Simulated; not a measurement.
Series CuX(C2H4): r2SCAN-D4/def2-TZVP single points on relaxed structures, gas phase. Binding counts from free atoms in the multiplicity of their measured ground term, without zero-point energy. Singlets are spin-restricted. Names give formal oxidation states. A dash marks a value that wasn't run or was left out as unsound. The structures are stationary points that may keep the symmetry of their start. Remarks come from the PBE and PBE0 runs and from stability tests at other levels; not every state was tested. HOMO above LUMO (over both spins in singlets and doublets, within one spin in higher multiplets; at PBE or PBE0), or a gap under 0.15 eV within one spin, warns that the state may not be the lowest or that an electron is smeared out.

Estimate the order by vertical IE (eV), lowest first.
A. Cu(C2H4)F (C2H4CuF) (singlet)
B. Cu(C2H4)Cl (C2H4ClCu) (singlet)
C. Cu(C2H4)(OH) (C2H5CuO) (singlet)
D. Cu(C2H4)(NH2) (C2H6CuN) (singlet)
E. Cu(C2H4)H (C2H5Cu) (singlet)
F. Cu(C2H4)Br (C2H4BrCu) (singlet)
G. Cu(C2H4)(SH) (C2H5CuS) (singlet)
H. Cu(C2H4)Me (C3H7Cu) (singlet)
I. Cu(C2H4)(CN) (C3H4CuN) (singlet)

D (7.59), H (8.05), G (8.27), E (8.68), C (8.91), F (9.10), B (9.44), A (9.79), I (9.88).

In full:

| species | atoms | state | geometry | HOMO (eV) | LUMO (eV) | gap (eV) | vertical IE (eV) | vertical triplet (eV) | binding per atom (eV) | lowest of the spins relaxed | point group (within 0.1 Å) | remarks |
| --- | --- | --- | --- | --- | --- | --- | --- | --- | --- | --- | --- | --- |
| Cu(C2H4)H (C2H5Cu) | 8 | singlet | r2SCAN-D4/def2-TZVP | -5.46 | -2.52 | 2.94 | 8.68 | 3.02 | 3.57 | – | C2v | – |
| Cu(C2H4)Br (C2H4BrCu) | 8 | singlet | PBE0-D4/def2-SVP | -6.00 | -2.82 | 3.18 | 9.10 | 3.70 | 3.72 | – | C2v | gap within one spin near zero at PBE or PBE0 (triplet) |
| Cu(C2H4)Cl (C2H4ClCu) | 8 | singlet | PBE-D4/def2-SVP | -6.19 | -2.88 | 3.30 | 9.44 | 3.67 | 3.76 | – | C2v | gap within one spin near zero at PBE or PBE0 (triplet) |
| Cu(C2H4)F (C2H4CuF) | 8 | singlet | B3LYP-D4/def2-SVP | -6.19 | -2.68 | 3.51 | 9.79 | 3.51 | 3.83 | – | C2v | – |
| Cu(C2H4)(SH) (C2H5CuS) | 9 | singlet | PBE0-D4/def2-SVP | -5.39 | -2.51 | 2.88 | 8.27 | 3.26 | 3.67 | – | Cs | – |
| Cu(C2H4)(CN) (C3H4CuN) | 9 | singlet | r2SCAN-D4/def2-SVP | -6.75 | -3.31 | 3.44 | 9.88 | 3.52 | 4.24 | – | – | – |
| Cu(C2H4)(OH) (C2H5CuO) | 9 | singlet | PBE0-D4/def2-SVP | -5.70 | -2.29 | 3.41 | 8.91 | 3.40 | 3.80 | – | Cs | – |
| Cu(C2H4)(NH2) (C2H6CuN) | 10 | singlet | PBE0-D4/def2-SVP | -4.76 | -1.88 | 2.88 | 7.59 | 2.86 | 3.68 | – | C2v | – |
| Cu(C2H4)(SiH3) (C2H7CuSi) | 11 | singlet | PBE0-D4/def2-SVP | -5.55 | -2.78 | 2.77 | 8.24 | 2.84 | 3.47 | – | – | – |
| Cu(C2H4)Me (C3H7Cu) | 11 | singlet | PBE-D4/def2-SVP | -5.09 | -2.40 | 2.70 | 8.05 | 2.84 | 3.78 | – | – | – |
| Cu(C2H4)(vinyl) (C4H7Cu) | 12 | singlet | r2SCAN-D4/def2-SVP | -5.24 | -2.52 | 2.72 | 8.08 | – | 4.00 | singlet, of singlet/triplet | – | – |

The gap (eV) runs from 2.70 (Cu(C2H4)Me) to 3.51 (Cu(C2H4)F). The vertical IE (eV) runs from 7.59 (Cu(C2H4)(NH2)) to 9.88 (Cu(C2H4)(CN)). The vertical triplet (eV) runs from 2.84 (Cu(C2H4)(SiH3)) to 3.70 (Cu(C2H4)Br).

Wall-clock times, where recorded: PBE0-D4/def2-TZVP single point (11 runs, 8 to 12 atoms), 1.7 to 5.5 s each on 2 to 4 threads; r2SCAN-D4/def2-TZVP single point (33 runs, 8 to 12 atoms), 2.7 s to 1.7 min each on 2 to 4 threads; PBE-D4/def2-SVP relaxation (2 runs, 8 to 11 atoms), 6.5 to 13 s each on 4 threads; r2SCAN-D4/def2-TZVP relaxation (8 atoms), 12 s on 4 threads; PBE0-D4/def2-SVP relaxation (5 runs, 8 to 11 atoms), 9 to 17 s each on 4 threads; B3LYP-D4/def2-SVP relaxation (8 atoms), 26 s on 2 threads; r2SCAN-D4/def2-SVP relaxation (2 runs, 9 to 12 atoms), 15 to 38 s each on 2 to 4 threads. They ran on various AMD EPYC and Arm Neoverse processors. Launch command of the longest: `dft run in.yaml --threads 2 --pin off --events-out ev --progress --plain --max-ram 4352MiB`. The times give a sense of scale, and aren't a controlled comparison. The hosts were shared with other jobs. The program was a development build.
